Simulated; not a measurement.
Program: an electronic-structure code.

input.yaml

```yaml
crystal:
  periodic: [false, false, false]
  atoms:
    - { symbol: "N", position_ang: [-1.075792, 0.843984, 0.074666] }
    - { symbol: C, position_ang: [0.122221, 0.044819, 0.53905] }
    - { symbol: B, position_ang: [0.586491, -1.091828, -0.435173] }
    - { symbol: Cl, position_ang: [0.072374, -1.099778, -2.13316] }
    - { symbol: H, position_ang: [-0.799024, 1.205916, -0.879053] }
    - { symbol: H, position_ang: [-1.05212, 1.723877, 0.660581] }
    - { symbol: H, position_ang: [1.027532, 0.666578, 0.733301] }
    - { symbol: H, position_ang: [-0.123093, -0.40527, 1.518506] }
    - { symbol: H, position_ang: [1.329811, -1.934497, -0.095819] }
basis:
  gaussian: { orbitals: STO-3G }
hamiltonian:
  xc: r2scanh
neb:
  order_check: false
  images: 9
  f_tol: 0.03
  max_iterations: 8
  final_atoms:
    - { symbol: "N", position_ang: [-0.52471439, 1.25377476, -0.18811782] }
    - { symbol: C, position_ang: [0.24615598, 0.13729931, 0.48104962] }
    - { symbol: B, position_ang: [0.61346865, -1.0710801, -0.44697723] }
    - { symbol: Cl, position_ang: [-0.23872959, -1.32814728, -1.98134978] }
    - { symbol: H, position_ang: [-0.95339863, 1.7986868, 0.6099939] }
    - { symbol: H, position_ang: [-1.36853223, 0.77710047, -0.60913463] }
    - { symbol: H, position_ang: [1.1783387, 0.56361842, 0.89499787] }
    - { symbol: H, position_ang: [-0.27761506, -0.30511681, 1.36100881] }
    - { symbol: H, position_ang: [1.41342657, -1.87233455, -0.13857174] }
  initial_path:
    images:
      - { positions_ang: [[-1.075792, 0.843984, 0.074666], [0.122221, 0.044819, 0.53905], [0.586491, -1.091828, -0.435173], [0.072374, -1.099778, -2.13316], [-0.799024, 1.205916, -0.879053], [-1.05212, 1.723877, 0.660581], [1.027532, 0.666578, 0.733301], [-0.123093, -0.40527, 1.518506], [1.329811, -1.934497, -0.095819]] }
      - { positions_ang: [[-0.96637714, 0.88947547, 0.01807334], [0.1215107, 0.04622279, 0.52915134], [0.58301613, -1.08607928, -0.45734696], [-0.0539369, -1.27992497, -2.01327569], [-0.67605336, 1.37168574, -0.69128812], [-1.15941321, 1.59874351, 0.53978687], [1.02811109, 0.62630851, 0.79350856], [-0.20342227, -0.40396718, 1.4590253], [1.41496497, -1.8086636, -0.19473564]] }
      - { positions_ang: [[-0.85696229, 0.93496694, -0.03851931], [0.1208004, 0.04762659, 0.51925268], [0.57954126, -1.08033056, -0.47952092], [-0.18024781, -1.46007193, -1.89339138], [-0.55308273, 1.53745547, -0.50352324], [-1.26670643, 1.47361002, 0.41899275], [1.02869018, 0.58603903, 0.85371611], [-0.28375154, -0.40266435, 1.3995446], [1.50011894, -1.68283019, -0.29365229]] }
      - { positions_ang: [[-0.74754743, 0.98045841, -0.09511197], [0.1200901, 0.04903038, 0.50935402], [0.57606639, -1.07458185, -0.50169488], [-0.30655871, -1.6402189, -1.77350707], [-0.43011209, 1.70322521, -0.31575836], [-1.37399964, 1.34847653, 0.29819862], [1.02926928, 0.54576954, 0.91392367], [-0.36408081, -0.40136153, 1.3400639], [1.58527292, -1.55699679, -0.39256893]] }
      - { positions_ang: [[-0.63813257, 1.02594988, -0.15170462], [0.1193798, 0.05043417, 0.49945536], [0.57259153, -1.06883313, -0.52386884], [-0.43286962, -1.82036586, -1.65362276], [-0.30714146, 1.86899494, -0.12799348], [-1.48129286, 1.22334304, 0.17740449], [1.02984837, 0.50550005, 0.97413122], [-0.44441008, -0.40005871, 1.28058321], [1.67042689, -1.43116339, -0.49148558]] }
      - { positions_ang: [[-0.52871771, 1.07144135, -0.20829728], [0.1186695, 0.05183797, 0.48955671], [0.56911666, -1.06308441, -0.5460428], [-0.55918052, -2.00051283, -1.53373846], [-0.18417082, 2.03476468, 0.0597714], [-1.58858607, 1.09820955, 0.05661037], [1.03042746, 0.46523057, 1.03433878], [-0.52473935, -0.39875589, 1.22110251], [1.75558086, -1.30532998, -0.59040222]] }
      - { positions_ang: [[-0.52791705, 1.10790803, -0.20426139], [0.1441668, 0.06893024, 0.48785529], [0.57798706, -1.06468355, -0.52622969], [-0.49509034, -1.86603972, -1.62326072], [-0.33801639, 1.9875491, 0.1698159], [-1.5445753, 1.03398774, -0.07653863], [1.06000971, 0.48490814, 1.0064706], [-0.47531449, -0.38002807, 1.24908377], [1.68715, -1.4187309, -0.50003612]] }
      - { positions_ang: [[-0.52711638, 1.14437471, -0.20022549], [0.16966409, 0.0860225, 0.48615387], [0.58685745, -1.06628269, -0.50641657], [-0.43100015, -1.73156661, -1.71278299], [-0.49186195, 1.94033353, 0.2798604], [-1.50056454, 0.96976592, -0.20968763], [1.08959196, 0.50458571, 0.97860242], [-0.42588963, -0.36130026, 1.27706503], [1.61871914, -1.53213181, -0.40967003]] }
      - { positions_ang: [[-0.52631572, 1.18084139, -0.1961896], [0.19516139, 0.10311477, 0.48445245], [0.59572785, -1.06788183, -0.48660346], [-0.36690996, -1.5970935, -1.80230525], [-0.64570751, 1.89311795, 0.3899049], [-1.45655377, 0.9055441, -0.34283663], [1.11917421, 0.52426328, 0.95073424], [-0.37646477, -0.34257244, 1.30504629], [1.55028828, -1.64553273, -0.31930393]] }
      - { positions_ang: [[-0.52551505, 1.21730807, -0.19215371], [0.22065869, 0.12020704, 0.48275104], [0.60459825, -1.06948096, -0.46679034], [-0.30281978, -1.46262039, -1.89182752], [-0.79955307, 1.84590237, 0.4999494], [-1.412543, 0.84132229, -0.47598563], [1.14875646, 0.54394085, 0.92286605], [-0.32703992, -0.32384463, 1.33302755], [1.48185742, -1.75893364, -0.22893783]] }
      - { positions_ang: [[-0.52471439, 1.25377476, -0.18811782], [0.24615598, 0.13729931, 0.48104962], [0.61346865, -1.0710801, -0.44697723], [-0.23872959, -1.32814728, -1.98134978], [-0.95339863, 1.7986868, 0.6099939], [-1.36853223, 0.77710047, -0.60913463], [1.1783387, 0.56361842, 0.89499787], [-0.27761506, -0.30511681, 1.36100881], [1.41342657, -1.87233455, -0.13857174]] }
  n_images: 5
```

Command:

```bash
$ dft run input.yaml --threads 1 --pin off --max-ram 2048MiB --backend cpu --events-out ev --progress --plain --runs-dir out
```

Task: What does the program answer?

Result: The program refused the input.

```
Error: YAML parse error: error: line 45 column 3: unknown field `n_images`, expected one of images, spring, climbing, order_check, relax_end_points, f_tol, exx_force_gate, max_iterations, max_displacement, density_extrapolation, optimiser, initial_path, freeze_fraction, magnetization_jump, magnetization_bend, levels_near_fermi, parallel_images, constraints, final_atoms
  --> <input>:45:3
   |
43 |       - { positions_ang: [[-0.52551505, 1.21730807, -0.19215371], […
44 |       - { positions_ang: [[-0.52471439, 1.25377476, -0.18811782], […
45 |   n_images: 5
   |   ^ unknown field `n_images`, expected one of images, spring, climbing, order_check, relax_end_points, f_tol, exx_force_gate, max_iterations, max_displacement, density_extrapolation, optimiser, initial_path, freeze_fraction, magnetization_jump, magnetization_bend, levels_near_fermi, parallel_images, constraints, final_atoms
```

Time and hardware: the r2SCANh/STO-3G path search behind this (9 atoms in its input) lasted 0.03 s of wall time on one thread of Intel Xeon Platinum 8259CL (Skylake/Cascade Lake). The host was shared, so the time is rough. The program was a development build.
